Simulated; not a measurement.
Isolated molecules relaxed with PBE0-D4/def2-TZVP; ΔE leaves out vibrations. CCSD(T)/CBS is the MP2 limit (def2-TZVPP, def2-QZVPP) plus CCSD(T) − MP2 in def2-TZVPP, frozen cores. Functionals use def2-TZVPP. B3LYP here is the variant with VWN-RPA as its local correlation; programs differ in this. For Ge outer-core shells are correlated without core-valence functions, which leaves a few kJ/mol of doubt a bond. Scalar relativity is left out up to krypton. Each species was taken in one conformer, which may not be the lowest.

Reaction (formal exchange of groups at a P–Ge bond): `[PH2][GeH2][SH]` + `BC#C` → `C#CBP` + `[SH][GeH3]`

```
             level  ΔE (kcal/mol)  difference from CCSD(T)/CBS
         r2SCAN-D4           -1.5                         -1.4
          B3LYP-D4           -0.1                          0.0
          PBE-QIDH           -0.7                         -0.6
               PBE           -1.8                         -1.7
            revPBE           -1.3                         -1.2
              PBE0           -1.2                         -1.1
           r2SCAN0           -1.0                         -0.9
           LC-ωPBE           -1.6                         -1.5
RPA@PBE/def2-TZVPP            0.1                          0.2
       HF/def2-SVP           -0.6                         -0.5
      MP2/def2-SVP           -2.4                         -2.3
    MP2/def2-TZVPP            0.1                          0.2
     HF/def2-QZVPP            0.5                          0.6
    MP2/def2-QZVPP            0.1                          0.2
      HF/CBS(def2)            0.5                          0.6
    CCSD/CBS(def2)            0.1                          0.2
       CCSD(T)/CBS           -0.1                            0
```

Largest T1 diagnostic among the species: 0.017.

Leaving LDA and LC-ωPBE aside and taking each functional with its dispersion term where it has one, the values, not all of them listed here, spread over 3.2 kcal/mol, from B97M-V to BHLYP-D4. LDA lies −2.0 kcal/mol from PBE without D4. At CCSD(T), def2-SVP lies −2.5 kcal/mol from the extrapolated value and def2-TZVPP −0.1 kcal/mol.

CCSD(T)/CBS has its own doubt, a few kJ/mol and more with outer-core shells, so smaller differences from it don't rank the levels.

Wall-clock times of runs on species here (6 to 8 atoms): CCSD(T)/def2-SVP single point (4 runs), 0.85 to 4.4 s each; LC-wPBE/def2-TZVPP single point (2 runs), 2.4 to 3.7 s each; BHLYP-D4/def2-TZVPP single point (4 runs), 2 to 4.6 s each; B97M-V/def2-TZVPP single point (4 runs), 4 to 15 s each; PBE0-D4/def2-TZVP relaxation (4 runs), 8.5 to 43 s each; PBE0-D4/def2-TZVP vibrational analysis (3 runs), 33 s to 2.4 min each. They ran on 2 threads of Arm Neoverse V1 (where recorded). Some hosts were shared, and the program was a development build.
